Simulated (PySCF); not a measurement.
The numbers below are computed, except where a source is named.
## C2H11Ge2Si

The system: C2H11Ge2Si, a small molecule (built as: C site whose three back bonds go to CH2SiH3, GeH3, GeH3); neutral, doublet. The structure, one conformer, was relaxed in the gas phase by PBE0-D3(BJ)/def2-SVP. No frequency run checks that it is a minimum.

SMILES: [SiH3]C[C]([GeH3])[GeH3]

```tsv
atom	x (Å)	y (Å)	z (Å)
C1	-0.020	-0.123	0.528
C2	-0.829	0.965	-0.086
Si3	-0.542	1.041	-1.971
Ge4	-0.765	-1.907	0.642
Ge5	1.803	0.240	1.075
H6	-1.916	0.825	0.060
H7	-0.570	1.964	0.309
H8	-1.362	2.137	-2.575
H9	0.903	1.299	-2.247
H10	-0.932	-0.260	-2.592
H11	-0.552	-2.692	-0.672
H12	-0.089	-2.688	1.783
H13	-2.283	-1.803	0.897
H14	2.227	-0.740	2.183
H15	2.789	0.090	-0.105
H16	1.892	1.692	1.589
```

EPR values by unrestricted B3LYP, IGLO-III on C Si, def2-TZVP-core on Ge, pcH-1 on H (-core: s and p functions uncontracted, three tight s functions added).

Q: Predict g and the largest hyperfine couplings. Where does the spin sit?

A: g = 1.9989, 2.0016, 2.0021. The spin sits on C1 (92 %, bonded to 1 C + 2 Ge) by Mulliken populations.
```
atom  isotope  isotropic (MHz)  dipolar, principal values (MHz)
  C1      13C             85.3              -68.6, -66.4, 135.0
 Si3     29Si           -124.0                 -19.2, 8.8, 10.3
 H11       1H             75.4                  -2.3, -2.1, 4.4
 H15       1H             75.3                  -2.3, -2.1, 4.4
  H7       1H             45.2                  -4.1, -3.1, 7.2
  H6       1H             41.7                  -4.0, -3.1, 7.2
```

Q: How do the isotropic couplings move with BHandHLYP?

A: C1 85.3 to 112.1 MHz, Si3 -124.0 to -120.6 MHz, H11 75.4 to 71.8 MHz, H15 75.3 to 71.8 MHz.

Hyperfine couplings lack scalar relativity, which matters from Cu on.

Time and hardware: of two timed runs behind this (inputs of 16 atoms), the shorter needed 3.4 min of wall time and the longer 3.6 min, on one thread of AMD EPYC 9R45. The hosts were shared with other jobs.
